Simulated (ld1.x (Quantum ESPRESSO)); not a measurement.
## Building the PAW potential for Hf (Z = 72) (PBE, scalar-relativistic).

ld1.x (Quantum ESPRESSO) 7.5 was run on this input:

```
&input
   title='Hf', zed=72., rel=1, dft='PBE', iswitch=3,
   config='[Xe] 4f14 5d2 6s1 6p0',
   nld=3, rlderiv=3.60, eminld=-7.0, emaxld=5.0, deld=0.02
 /
 &inputp
   pseudotype=3, lpaw=.true., tm=.true., lloc=-1, rcloc=2.85,
   nlcc=.true., new_core_ps=.true.,
   which_augfun='PSQ', rmatch_augfun_nc=.true.,
   file_pseudopw='Hf.UPF', file_wfcaegen='ae.wfc', file_wfcncgen='nc.wfc', file_beta='beta', file_chi='chi', file_wfcusgen='us.wfc'
 /
6
5S  1  0   2.00   0.00  1.50  2.05  0.0
6S  2  0   1.00   0.00  1.50  2.05  0.0
5P  2  1   6.00   0.00  1.90  2.60  0.0
6P  3  1   0.00   0.00  1.90  2.60  0.0
5D  3  2   2.00   0.00  2.35  3.30  0.0
5D  3  2   0.00   0.40  2.35  3.30  0.0
 &test
   configts(1)='5s2 5p6 5d2 6s1 6p0'
 /
```

Command:

```bash
ld1.x < Hf.in > Hf.out
```

Resulting log (shortened: banner, matrices, multipoles, cross overlaps and the repeated all-electron block are left out):

```
Program LD1 v.7.5
     --------------------------- All-electron run ----------------------------

     Hf
     scalar relativistic calculation

     atomic number is 72.00
     dft =PBE   lsd =0 sic =0 latt =0  beta=0.20 tr2=1.0E-14
     Exchange-correlation= PBE
                           (   1   4   3   4   0   0   0)
     mesh =1271 r(mesh) =  99.31870 a.u. xmin = -7.00 dx = 0.01250
     1 Ry =  13.60569312 eV, c = 137.03599908

     n l     nl                  e(Ry)          e(Ha)          e(eV)
     1 0     1S 1( 2.00)     -4799.1240     -2399.5620    -65295.4090
     2 0     2S 1( 2.00)      -821.1555      -410.5778    -11172.3900
     2 1     2P 1( 6.00)      -721.0258      -360.5129     -9810.0560
     3 0     3S 1( 2.00)      -187.4967       -93.7483     -2551.0222
     3 1     3P 1( 6.00)      -157.5883       -78.7942     -2144.0985
     4 0     4S 1( 2.00)       -38.1815       -19.0907      -519.4851
     4 1     4P 1( 6.00)       -28.3715       -14.1857      -386.0137
     3 2     3D 1(10.00)      -122.2127       -61.1064     -1662.7892
     5 0     5S 1( 2.00)        -5.4347        -2.7174       -73.9432
     5 1     5P 1( 6.00)        -3.1247        -1.5624       -42.5137
     4 2     4D 1(10.00)       -15.6996        -7.8498      -213.6035
     4 3     4F 1(14.00)        -1.7466        -0.8733       -23.7639
     5 2     5D 1( 2.00)        -0.6766        -0.3383        -9.2060
     6 0     6S 1( 1.00)        -0.8066        -0.4033       -10.9749
     6 1     6P 1( 0.00)        -0.4674        -0.2337        -6.3589

     final scf error:  5.8E-15 reached in  34 iterations

     Etot =  -30155.856735 Ry,  -15077.928367 Ha, -410291.332596 eV

     Ekin =   33046.086483 Ry,   16523.043241 Ha,  449614.911603 eV
     Encl =  -74363.255853 Ry,  -37181.627927 Ha,-1011763.638763 eV
     Eh   =   11776.142878 Ry,    5888.071439 Ha,  160222.586165 eV
     Exc  =    -614.830242 Ry,    -307.415121 Ha,   -8365.191602 eV

     normalization and overlap integrals

     s(1S/1S) =  1.000000  <r> =   0.0190  <r2> =    0.0005  r(max) =   0.0120
     s(2S/2S) =  1.000000  <r> =   0.0804  <r2> =    0.0076  r(max) =   0.0679
     s(2P/2P) =  1.000000  <r> =   0.0717  <r2> =    0.0063  r(max) =   0.0556
     s(3S/3S) =  1.000000  <r> =   0.2086  <r2> =    0.0498  r(max) =   0.1917
     s(3P/3P) =  1.000000  <r> =   0.2085  <r2> =    0.0504  r(max) =   0.1893
     s(4S/4S) =  1.000000  <r> =   0.4682  <r2> =    0.2475  r(max) =   0.4375
     s(4P/4P) =  1.000000  <r> =   0.4976  <r2> =    0.2818  r(max) =   0.4599
     s(3D/3D) =  1.000000  <r> =   0.1890  <r2> =    0.0419  r(max) =   0.1550
     s(5S/5S) =  1.000000  <r> =   1.1351  <r2> =    1.4501  r(max) =   1.0109
     s(5P/5P) =  1.000000  <r> =   1.3415  <r2> =    2.0468  r(max) =   1.1599
     s(4D/4D) =  1.000000  <r> =   0.5351  <r2> =    0.3323  r(max) =   0.4716
     s(4F/4F) =  1.000000  <r> =   0.6771  <r2> =    0.5946  r(max) =   0.4542
     s(5D/5D) =  1.000000  <r> =   2.2758  <r2> =    6.2495  r(max) =   1.6667
     s(6S/6S) =  1.000000  <r> =   3.2016  <r2> =   11.5587  r(max) =   2.7825
     s(6P/6P) =  1.000000  <r> =   4.2160  <r2> =   20.0989  r(max) =   3.6177

     ------------------------ End of All-electron run ------------------------

     --------------------- Generating PAW atomic setup --------------------

      Generating local potential from pseudized AE potential:
      Matching radius rcloc =   2.8500

      Local pseudo, rcloc= 2.853 Estimated cut-off energy=     2.86 Ry

      Computing core charge for nlcc:

       r > 0.90 : true rho core
      Core charge pseudized with two Bessel functions
      Integrated core pseudo-charge :  27.39
      Wfc-us  5S rcutus= 2.061  Estimated cut-off energy=    13.39 Ry
      Wfc-us  6S rcutus= 2.061  Estimated cut-off energy=    27.35 Ry
      Wfc-us  5P rcutus= 2.581  Estimated cut-off energy=    13.25 Ry
      Wfc-us  6P rcutus= 2.581  Estimated cut-off energy=    24.97 Ry
      Wfc-us  5D rcutus= 3.315  Estimated cut-off energy=    10.73 Ry
      Wfc-us  5D rcutus= 3.315  Estimated cut-off energy=    19.83 Ry

     Required augmentation: PSQ   radius:    3.300000
      Problem with multipole  6  2:  6  2 l3=  4     -0.0000235

     Q pseudized with Bessel functions
     Expected ecutrho=     162.3422 due to l1=  0   l2=  2

     Estimated PAW energy = -695.091909 Ryd

     ------------------- End of pseudopotential generation -------------------

     Computing logarithmic derivative in   3.59521
     Computing logarithmic derivative in   3.59521
     Computing the partial wave expansion
     R is outside the sphere for l=    0 j= 0.00
     R is outside the sphere for l=    0 j= 0.00
     R is outside the sphere for l=    1 j= 0.00
     R is outside the sphere for l=    1 j= 0.00
     R is outside the sphere for l=    2 j= 0.00
     R is outside the sphere for l=    2 j= 0.00

     ---------------------- Testing the pseudopotential ----------------------

     Hf
     scalar relativistic calculation

     atomic number is 72.00   valence charge is 12.00
     dft = SLA  PW   PBX  PBC   lsd =0 sic =0 latt =0  beta=0.20 tr2=1.0E-14
     mesh =1271 r(mesh) =  99.31870 xmin = -7.00 dx = 0.01250

     n l     nl             e AE (Ry)        e PS (Ry)    De AE-PS (Ry)
     1 0     5S   1( 2.00)       -5.43473       -5.43469       -0.00003
     2 1     5P   1( 6.00)       -3.12470       -3.12467       -0.00003
     3 2     5D   1( 2.00)       -0.67663       -0.67662       -0.00001
     2 0     6S   1( 1.00)       -0.80664       -0.80663       -0.00000
     3 1     6P   1( 0.00)       -0.46737       -0.46740        0.00002

     eps = 7.5E-16  iter =  6

     Etot =  -30155.856735 Ry,  -15077.928367 Ha, -410291.332596 eV
     Etotps =  -695.091909 Ry,    -347.545954 Ha,   -9457.207204 eV

     Ekin =     198.871111 Ry,      99.435555 Ha,    2705.779302 eV
     Encl =    -348.387124 Ry,    -174.193562 Ha,   -4740.048294 eV
     Ehrt =      69.254484 Ry,      34.627242 Ha,     942.255261 eV
     Ecxc =    -614.830380 Ry,    -307.415190 Ha,   -8365.193473 eV
     (Ecc =     -92.468924 Ry,     -46.234462 Ha,   -1258.103798 eV)

     ---------------------- End of pseudopotential test ----------------------
```

Generation and configuration tests took about 2 s on one core of a shared server CPU.

Transferability test of the new file with ld1.x, input:

```
&input
   title='Hf', zed=72., rel=1, dft='PBE', iswitch=2,
   config='[Xe] 4f14 5d2 6s1 6p0'
 /
 &test
   file_pseudo='Hf.UPF', nconf=8,
   configts(1)='5s2 5p6 5d2 6s1 6p0',
   configts(2)='5s2 5p6 5d2 6s2 6p0',
   configts(3)='5s2 5p6 5d2 6s0 6p0',
   configts(4)='5s2 5p6 5d1 6s0 6p0',
   configts(5)='5s2 5p6 5d2 6s1.5 6p0',
   configts(6)='5s2 5p6 5d2.5 6s1.5 6p0',
   configts(7)='5s2 5p6 5d2 6s1 6p1',
   configts(8)='5s2 5p6 5d1 6s2 6p1'
 /
```

```bash
ld1.x < Hf.test.in > Hf.test.out
```

Pseudopotential blocks of its output, shortened (energy terms left out):

```
     ---------------------- Testing the pseudopotential ----------------------

     n l     nl             e AE (Ry)        e PS (Ry)    De AE-PS (Ry)
     1 0     5S   1( 2.00)       -5.43473       -5.43469       -0.00003
     2 1     5P   1( 6.00)       -3.12470       -3.12467       -0.00003
     3 2     5D   1( 2.00)       -0.67663       -0.67662       -0.00001
     2 0     6S   1( 1.00)       -0.80664       -0.80663       -0.00000
     3 1     6P   1( 0.00)       -0.46737       -0.46740        0.00002

     eps = 7.8E-16  iter =  6

     Etot =  -30155.856735 Ry,  -15077.928367 Ha, -410291.332597 eV
     Etotps =  -695.091909 Ry,    -347.545954 Ha,   -9457.207204 eV

     ---------------------- End of pseudopotential test ----------------------
```

The test run then stopped with an error in new_paw_hamiltonian: “negative rho”.
